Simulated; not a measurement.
Pb II, configuration [Xe] 4f14 5d10 6s1 6p2 (not the ground configuration). Calculated with a radial shooting solver on a logarithmic mesh with Libxc functionals: non-relativistic Kohn-Sham, SCAN, spin-polarised, spherical densities, point nucleus; open shells are filled with parallel spins first (spin-orbit coupling, left out, can overturn this in heavy ions); meta-GGA in the generalised Kohn-Sham scheme; relativity is left out, which matters for an element this heavy.

X-ray form factor f0, the Fourier transform of the density (f0(0) = 81):

sin(theta)/lambda (1/angstrom),f0 (electrons)
0.05,79.895
0.1,77.021
0.15,73.256
0.2,69.253
0.25,65.293
0.3,61.469
0.4,54.433
0.5,48.447
0.6,43.512
0.8,35.827
1,29.721
1.25,23.611
1.5,19.263
2,14.594

Timing: the calculation behind this took 0.4 s on one thread (processor not recorded).
